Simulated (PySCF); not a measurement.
Screening by computed properties: pick the candidate that meets the target.

Species are written as SMILES; each is one conformer at its optimised geometry, gas phase, non-relativistic unless stated; the electronic structure was computed with PySCF and density fitting.

Dipoles, sizes and rotational constants follow the conformer. The torsions of the flexible species, by atom-mapped SMILES:
- `[N:1]#[C:2][S:3][c:4]1[cH:5][cH:6][cH:7][o:8]1`: C2–S3–C4–C5 83°
- `[CH3:1][O:2][Si@:3]([NH2:4])([C:5]#[N:6])[SiH2:7][C:8]#[N:9]`: C1–O2–Si3–N4 63°, O2–Si3–Si7–C8 -157°, H–N4–Si3–O2 161°, H–N4–Si3–O2 -54°
- `[CH3:1][P:2]([CH3:3])[CH2:4][C:5]([F:6])([F:7])[F:8]`: C1–P2–C4–C5 -86°, P2–C4–C5–F6 66°
- `[CH3:1][CH2:2][c:3]1[cH:4][s:5][c:6]([Cl:7])[p:8]1`: C1–C2–C3–C4 -109°
- `[CH2:1]=[CH:2][P@H:3](=[S:4])[CH2:5][SiH3:6]`: C1–C2–P3–S4 -114°, C2–P3–C5–Si6 -169°
- `[CH2:1]=[C:2]1[CH2:3][O:4][Si@@:5]1([Cl:6])[O:7][SiH3:8]`: O4–Si5–O7–Si8 -72°
- `[CH2:1]=[C:2]([CH3:3])[C:4](=[O:5])[F:6]`: C1–C2–C4–O5 180°
- `[O:1]=[C:2]([Cl:3])[c:4]1[cH:5][cH:6][c:7]([SiH3:8])[o:9]1`: O1–C2–C4–C5 0°

Question: Wanted: lowest singlet excitation above 6.5 eV (TDDFT CAM-B3LYP/def2-SVPD) and HOMO energy above -8.5 eV (CAM-B3LYP/def2-SVPD), at GFN2-xTB geometries. Which candidate meets both?
A. `CP(C)CC(F)(F)F`
B. `CO[Si@](N)(C#N)[SiH2]C#N`
C. `C=C1CO[Si@@]1(Cl)O[SiH3]`
D. `C(Sc1occc1)#N`
E. `[SiH3]C[P@H](C=C)=S`
F. `C(c1csc(Cl)p1)C`

Answer: A. Computed values:
```
                 species  lowest singlet excitation  HOMO energy
         C(c1csc(Cl)p1)C                    4.63 eV     -8.01 eV
     [SiH3]C[P@H](C=C)=S                    5.07 eV     -7.78 eV
           C(Sc1occc1)#N                    5.60 eV     -8.73 eV
CO[Si@](N)(C#N)[SiH2]C#N                    6.15 eV     -9.87 eV
C=C1CO[Si@@]1(Cl)O[SiH3]                    6.36 eV     -9.25 eV
          CP(C)CC(F)(F)F                    6.64 eV     -8.34 eV
```

Question: Wanted: lowest triplet excitation (Tamm–Dancoff) between 2.9 eV and 3.8 eV (TDA CAM-B3LYP/def2-SVPD) and electronic spatial extent ⟨r²⟩ about the centre of nuclear charge below 1200 bohr² (CAM-B3LYP/def2-SVPD), at GFN2-xTB geometries. Which candidate meets both?
A. `c1([SiH3])ccc(C(=O)Cl)o1`
B. `CP(C)CC(F)(F)F`
C. `N#CSc1ccco1`
D. `CO[Si@](N)(C#N)[SiH2]C#N`
E. `CCc1csc(Cl)p1`
F. `C=C(C)C(=O)F`
G. `C=C[P@@H](C[SiH3])=S`

Answer: F. Computed values:
```csv
species,lowest triplet excitation (Tamm–Dancoff),electronic spatial extent ⟨r²⟩ about the centre of nuclear charge
CCc1csc(Cl)p1,2.78 eV,1760 bohr²
c1([SiH3])ccc(C(=O)Cl)o1,3.05 eV,1937 bohr²
C=C(C)C(=O)F,3.70 eV,554 bohr²
N#CSc1ccco1,3.85 eV,1069 bohr²
C=C[P@@H](C[SiH3])=S,4.20 eV,1361 bohr²
CP(C)CC(F)(F)F,5.45 eV,1278 bohr²
CO[Si@](N)(C#N)[SiH2]C#N,5.71 eV,1868 bohr²
```

Question: Wanted: HOMO–LUMO gap between 8.9 eV and 9.5 eV (CAM-B3LYP/def2-SVPD) and dipole moment below 4.4 D (CAM-B3LYP/def2-SVPD), at GFN2-xTB geometries. Which candidate meets both?
A. `C=C[P@@H](C[SiH3])=S`
B. `CCC1=CSC(Cl)=P1`
C. `C=C(C)C(=O)F`
D. `P(CC(F)(F)F)(C)C`
E. `CO[Si@](N)(C#N)[SiH2]C#N`
F. `C=C1CO[Si@@]1(Cl)O[SiH3]`
G. `N#CSc1ccco1`

Answer: C. Computed values:
```csv
species,HOMO–LUMO gap,dipole moment
CCC1=CSC(Cl)=P1,7.36 eV,2.55 D
C=C[P@@H](C[SiH3])=S,7.95 eV,4.52 D
N#CSc1ccco1,8.79 eV,4.26 D
C=C(C)C(=O)F,8.95 eV,3.50 D
CO[Si@](N)(C#N)[SiH2]C#N,9.42 eV,4.89 D
P(CC(F)(F)F)(C)C,9.52 eV,3.33 D
C=C1CO[Si@@]1(Cl)O[SiH3],9.66 eV,1.79 D
```

Question: Wanted: static isotropic polarisability between 101 au and 106 au (CAM-B3LYP/def2-SVPD) and smallest rotational constant below 0.8 GHz (GFN2-xTB), at GFN2-xTB geometries. Which candidate meets both?
A. `C=C1[Si@@](Cl)(OC1)O[SiH3]`
B. `O=C(Cl)c1ccc([SiH3])o1`
C. `N#CSc1ccco1`
D. `CP(C)CC(F)(F)F`
E. `CC(=C)C(=O)F`
F. `CO[Si@@]([SiH2]C#N)(C#N)N`
G. `C=C[P@H](=S)C[SiH3]`

Answer: F. Computed values:
```
                   species  static isotropic polarisability  smallest rotational constant
              CC(=C)C(=O)F                          52.7 au                     2.145 GHz
            CP(C)CC(F)(F)F                          77.3 au                     0.940 GHz
               N#CSc1ccco1                          80.6 au                     1.120 GHz
C=C1[Si@@](Cl)(OC1)O[SiH3]                         100.1 au                     0.718 GHz
 CO[Si@@]([SiH2]C#N)(C#N)N                         102.5 au                     0.655 GHz
    O=C(Cl)c1ccc([SiH3])o1                         108.9 au                     0.538 GHz
       C=C[P@H](=S)C[SiH3]                         110.7 au                     0.867 GHz
```

Run times: 8 timed runs behind this (TDDFT CAM-B3LYP/def2-SVPD; inputs of 11 to 16 atoms) needed 25 s to 2.1 min of wall time each (median 75 s), on one thread of various Arm Neoverse processors (where recorded). Some hosts were shared, so the times are rough.
